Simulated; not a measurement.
Cm51+, 45 electrons, occupied as [Kr] 4d9.

Method: scalar-relativistic Kohn-Sham, MS2 meta-GGA, spin-polarised, spherical densities, finite nucleus; open shells are filled with parallel spins first (spin-orbit coupling, left out, can overturn this in heavy ions); meta-GGA in the generalised Kohn-Sham scheme; Fermi nuclear charge, rms radius 5.8153 fm; computed with a radial shooting solver on a logarithmic mesh with Libxc functionals.

Energy parts (eV):
total: -799531.16
kinetic: 966188.65
electron-nucleus: -1921945.42
Hartree: 167192.51
exchange-correlation: -10966.91

Orbitals (lengths in bohr, moments of r in powers of bohr; r(90%) holds 90 % of the orbital's charge):
| orbital | occ. | eigenvalue (eV) | r(90%) |
|---|---|---|---|
| 1s up | 1 | -131304.7 | 0.0238 |
| 1s down | 1 | -131304.6 | 0.0238 |
| 2s up | 1 | -27025.21 | 0.0840 |
| 2s down | 1 | -27024.16 | 0.0840 |
| 2p up | 3 | -22566.14 | 0.0829 |
| 2p down | 3 | -22565.06 | 0.0829 |
| 3s up | 1 | -8768.111 | 0.202 |
| 3s down | 1 | -8767.927 | 0.202 |
| 3p up | 3 | -7532.275 | 0.213 |
| 3p down | 3 | -7531.789 | 0.213 |
| 3d up | 5 | -6546.131 | 0.200 |
| 3d down | 5 | -6544.897 | 0.200 |
| 4s up | 1 | -3886.360 | 0.399 |
| 4s down | 1 | -3882.201 | 0.399 |
| 4p up | 3 | -3444.695 | 0.425 |
| 4p down | 3 | -3440.740 | 0.425 |
| 4d up | 5 | -3052.219 | 0.433 |
| 4d down | 4 | -3048.344 | 0.433 |

The highest occupied level is 4d down at -3048.3 eV. The spin density at the nucleus is -35.13 e/bohr^3 (1s -5.03, 2s -62.45, 3s 7.71, 4s 24.64). Summed over all electrons, <r^2> = 2.097 bohr^2, which gives a Langevin (diamagnetic) susceptibility term of -1.66 x 10^-6 cm^3/mol. For comparison, the ionisation energy in NIST's Atomic Spectra Database is 3050 eV (theoretical). In exact Kohn-Sham theory the highest level is minus the ionisation energy, but local and semilocal functionals leave it too shallow, through self-interaction and a potential that decays too fast; potentials with the right tail come closer. Spin moment in Bohr magnetons: 1.

Time and hardware: the calculation behind this needed 0.16 s of wall time on one thread (processor not recorded).
